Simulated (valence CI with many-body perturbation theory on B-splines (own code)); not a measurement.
## Forbidden lines of Ds27+

Method: configuration interaction combined with many-body perturbation theory (CI+MBPT): five valence electrons over a frozen Dirac-Fock core [Xe] 4f14 5d10, radial functions for each j: 7 s, 7 p, 7 d, 7 f, 4 g, 2 h, with the one-electron correlation potential Σ1 (screened to all orders), the two-electron term Σ2, the three-electron term Σ3, Breit, model QED; selected single and double excitations, second order for the rest, scaled by the run's own slope (own B-spline code, finite nucleus).

The last digits are not significant, and no measured levels were compared; by estimate large intervals hold to a few tenths of a per cent, small ones and those within an open d or f shell to about a per cent. Among the levels kept, up to 960 cm⁻¹ of a level comes from second order outside the variational space, and about a tenth of that is noise between levels of different J, which matters for small intervals. The start configuration was taken from a lighter ion of the sequence.

Lines 51 to 100 of 120 in falling wavelength, among levels below 191500 cm⁻¹, chosen from the decays that carry over 1 % of a level's rate. Wavelengths and rates use the calculated energies. Weak lines are less certain than strong ones. Lines between different terms over intervals too small for the method are left out, as are lines whose strength nearly cancels. Where a level lies close to another of its J and parity, the split of strength between their lines is uncertain.

Levels are named by their leading jj configuration (3d3/2^4 stands for four electrons in 3d with j = 3/2), which in mixed levels can hold well under half, so a name can repeat and another be missing. Letters in brackets count levels of one name in rising energy.

```csv
λ vac (nm),Upper,Lower,Type,A (s⁻¹),Branch %
237.1,(5f5/2^2 5f7/2^2 6s) J=17/2 [a],(5f5/2^3 5f7/2 6s) J=17/2,M1,1.66e+03,58.2
236.4,(5f5/2^3 5f7/2 6s) J=5/2 [a],(5f5/2^4 6s) J=3/2,M1,2.29e+02,10.4
236.2,(5f5/2^3 5f7/2 6s) J=9/2 [c],(5f5/2^3 5f7/2 6s) J=9/2 [a],M1,6.92e+01,2.8
234.6,(5f5/2^2 5f7/2 6s^2) J=7/2 [b],(5f5/2^3 6s^2) J=5/2,M1,2.05e+03,16.9
232.5,(5f5/2^4 5f7/2) J=5/2 [a],(5f5/2^3 6s^2) J=3/2,M1,2.37e+02,3.8
232.4,(5f5/2^3 5f7/2 6s) J=7/2 [b],(5f5/2^4 6s) J=5/2,M1,2.79e+03,82.5
232.2,(5f5/2^3 5f7/2 6s) J=13/2 [c],(5f5/2^3 5f7/2 6s) J=11/2 [b],M1,1.22e+02,1.1
230.6,(5f5/2^4 5f7/2) J=7/2 [a],(5f5/2^5) J=5/2,M1,3.28e+03,47.3
230.5,(5f5/2^4 5f7/2) J=13/2,(5f5/2^2 5f7/2 6s^2) J=11/2 [a],M1,5.68e+01,1.7
229.3,(5f5/2^3 5f7/2 6s) J=9/2 [d],(5f5/2^3 5f7/2 6s) J=9/2 [a],M1,6.01e+01,3.7
228.9,(5f5/2^2 5f7/2^2 6s) J=15/2 [a],(5f5/2^3 5f7/2 6s) J=15/2 [a],M1,1.10e+03,30.6
225.6,(5f5/2^2 5f7/2^2 6s) J=13/2 [a],(5f5/2^3 5f7/2 6s) J=13/2 [a],M1,5.34e+02,7.7
221.3,(5f5/2^3 5f7/2 6s) J=5/2 [b],(5f5/2^4 6s) J=5/2,M1,4.51e+02,24.6
219.9,(5f5/2^4 5f7/2) J=3/2 [a],(5f5/2^3 6s^2) J=3/2,M1,5.15e+02,6.9
219.8,(5f5/2^2 5f7/2^2 6s) J=11/2 [b],(5f5/2^3 5f7/2 6s) J=9/2 [b],M1,4.28e+02,5.2
215.3,(5f5/2^3 5f7/2 6s) J=9/2 [d],(5f5/2^3 5f7/2 6s) J=11/2 [a],M1,1.80e+01,1.1
209.4,(5f5/2^3 5f7/2 6s) J=7/2 [e],(5f5/2^3 5f7/2 6s) J=5/2 [a],M1,3.46e+02,2.9
208.8,(5f5/2^4 5f7/2) J=5/2 [a],(5f5/2^5) J=5/2,M1,2.33e+03,37.9
204.8,(5f5/2^2 5f7/2^2 6s) J=17/2 [a],(5f5/2^3 5f7/2 6s) J=15/2 [a],M1,2.32e+02,8.1
201.2,(5f5/2^3 5f7/2 6s) J=5/2 [b],(5f5/2^4 6s) J=3/2,M1,1.11e+03,60.3
200.5,(5f5/2^3 5f7/2 6s) J=9/2 [e],(5f5/2^3 5f7/2 6s) J=7/2 [a],M1,1.16e+02,2.1
198.9,(5f5/2^2 5f7/2^2 6s) J=15/2 [a],(5f5/2^3 5f7/2 6s) J=13/2 [a],M1,1.48e+03,41.0
198.6,(5f5/2^4 5f7/2) J=3/2 [a],(5f5/2^5) J=5/2,M1,1.27e+03,16.8
198.5,(5f5/2^2 5f7/2 6s^2) J=5/2 [b],(5f5/2^3 6s^2) J=5/2,M1,1.30e+03,3.7
195.7,(5f5/2^2 5f7/2 6s^2) J=5/2 [a],(5f5/2^3 6s^2) J=3/2,M1,2.00e+03,18.6
194.0,(5f5/2^2 5f7/2 6s^2) J=11/2 [a],(5f5/2^3 6s^2) J=9/2,M1,4.20e+03,99.0
193.1,(5f5/2^4 5f7/2) J=7/2 [b],(5f5/2^3 6s^2) J=5/2,M1,3.98e+02,1.9
193.0,(5f5/2^2 5f7/2 6s^2) J=3/2 [a],(5f5/2^3 6s^2) J=3/2,M1,1.37e+03,45.4
190.8,(5f5/2^3 5f7/2 6s) J=9/2 [a],(5f5/2^4 6s) J=7/2,M1,2.97e+03,69.2
190.7,(5f5/2^4 5f7/2) J=1/2,(5f5/2^3 6s^2) J=3/2,M1,7.35e+01,1.1
185.7,(5f5/2^3 5f7/2 6s) J=7/2 [c],(5f5/2^4 6s) J=5/2,M1,2.52e+02,2.7
183.0,(5f5/2^3 5f7/2 6s) J=3/2 [b],(5f5/2^4 6s) J=5/2,M1,1.71e+03,25.8
178.6,(5f5/2^2 5f7/2 6s^2) J=5/2 [a],(5f5/2^5) J=5/2,M1,5.42e+02,5.0
176.3,(5f5/2^2 5f7/2 6s^2) J=3/2 [a],(5f5/2^5) J=5/2,M1,4.29e+02,14.2
172.2,(5f5/2^3 5f7/2 6s) J=9/2 [b],(5f5/2^4 6s) J=9/2,M1,2.35e+03,70.7
170.6,(5f5/2^3 5f7/2 6s) J=9/2 [e],(5f5/2^3 5f7/2 6s) J=9/2 [a],M1,8.01e+01,1.5
169.0,(5f5/2^3 5f7/2 6s) J=3/2 [b],(5f5/2^4 6s) J=3/2,M1,2.14e+02,3.2
168.6,(5f5/2^3 5f7/2 6s) J=5/2 [d],(5f5/2^4 6s) J=5/2,M1,1.46e+03,5.9
166.6,(5f5/2^2 5f7/2^2 6s) J=13/2 [a],(5f5/2^3 5f7/2 6s) J=11/2 [a],M1,5.08e+03,73.1
163.6,(5f5/2^3 5f7/2 6s) J=7/2 [a],(5f5/2^4 6s) J=7/2,M1,2.60e+03,91.0
162.7,(5f5/2^2 5f7/2^2 6s) J=11/2 [a],(5f5/2^3 5f7/2 6s) J=9/2 [a],M1,3.63e+03,25.4
161.8,(5f5/2^3 5f7/2 6s) J=11/2 [b],(5f5/2^4 6s) J=9/2,M1,8.37e+02,54.3
156.7,(5f5/2^3 5f7/2 6s) J=5/2 [d],(5f5/2^4 6s) J=3/2,M1,2.47e+03,10.1
155.8,(5f5/2^2 5f7/2^2 6s) J=11/2 [b],(5f5/2^3 5f7/2 6s) J=9/2 [a],M1,2.38e+03,28.9
152.7,(5f5/2^2 5f7/2 6s^2) J=9/2 [a],(5f5/2^3 6s^2) J=9/2,M1,2.62e+03,16.3
149.9,(5f5/2^3 5f7/2 6s) J=5/2 [a],(5f5/2^4 6s) J=7/2,M1,6.98e+02,31.6
149.2,(5f5/2^2 5f7/2^2 6s) J=11/2 [b],(5f5/2^3 5f7/2 6s) J=11/2 [a],M1,2.09e+02,2.5
148.5,(5f5/2^3 5f7/2 6s) J=3/2 [c],(5f5/2^4 6s) J=3/2,M1,1.26e+03,4.9
146.3,(5f5/2^3 5f7/2 6s) J=13/2 [c],(5f5/2^3 5f7/2 6s) J=11/2 [a],M1,2.63e+02,2.3
143.3,(5f5/2^3 5f7/2 6s) J=7/2 [c],(5f5/2^4 6s) J=9/2,M1,1.56e+03,16.5
```

The run behind this took 23 min (wall time) on one thread of Intel Xeon at 2.3 GHz. The host was shared with other jobs, which can slow a run.
